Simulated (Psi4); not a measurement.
A dimer, BCl3 ··· F2 (SMILES ClB(Cl)Cl and FF); the first 4 atoms form monomer A.

```
6

Cl    -0.8349     1.5325     0.0002
B      0.0001     0.0000    -0.0002
Cl    -0.9099    -1.4892    -0.0003
Cl     1.7447    -0.0434     0.0003
F      0.8226     1.3345     3.6860
F      0.0890     0.1475     3.7404
```

Question: What interaction energy does Psi4 with SAPT0/jun-cc-pVDZ, frozen core give, and which attractive term is the largest?

Answer: Total -0.29 kcal/mol: electrostatics -0.11, exchange 0.23, induction -0.02, dispersion -0.39. The most attractive term is dispersion.
